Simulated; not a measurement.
A made-up structure of C₂H₂NSi, doublet:

```
6
angstrom
N -0.1887 0.0941 -0.0264
C 1.0736 -0.5160 0.0975
C 1.6020 -1.0935 1.0873
Si -1.7076 0.6394 0.3737
H 1.6754 -0.4677 -0.8308
H -2.4548 1.3437 -0.7012
```

It is relaxed with PBE-D4/def2-SVP and then PBE0-D4/def2-TZVP. Atoms count as bonded within 1.22 times the sum of their covalent radii (H–H: 0.88 Å). The end point is not checked to be a true minimum.

(1) Does its bonding change? (A judgement: the text doesn't fix the answer.)

Answers

(1) Computed: Yes. Formed: C3–H5; broken: C2–H5.

Where it ends: The first stage lowers the energy by 3.30 eV in 21 steps. It ends as C₂H₂NSi ([CH][C][N][SiH]):
N1  (-0.537, 0.222, 0.057)
C2  (0.617, -0.284, 0.055)
C3  (1.744, -0.768, 0.011)
Si4  (-1.995, 0.731, 0.604)
H5  (2.720, -1.187, -0.023)
H6  (-2.548, 1.286, -0.704)
(Å)

Labels in which every atom is bracketed show which atoms are joined, not bond orders.

For scale, one of the runs: PBE0-D4/def2-TZVP relaxation, 142 basis functions, launched by `dft run in.yaml --threads 2 --pin off --events-out ev --progress --plain --max-ram 4352MiB`. The run took about 23 s on 2 CPU threads of an Arm Neoverse V2 (shared host).
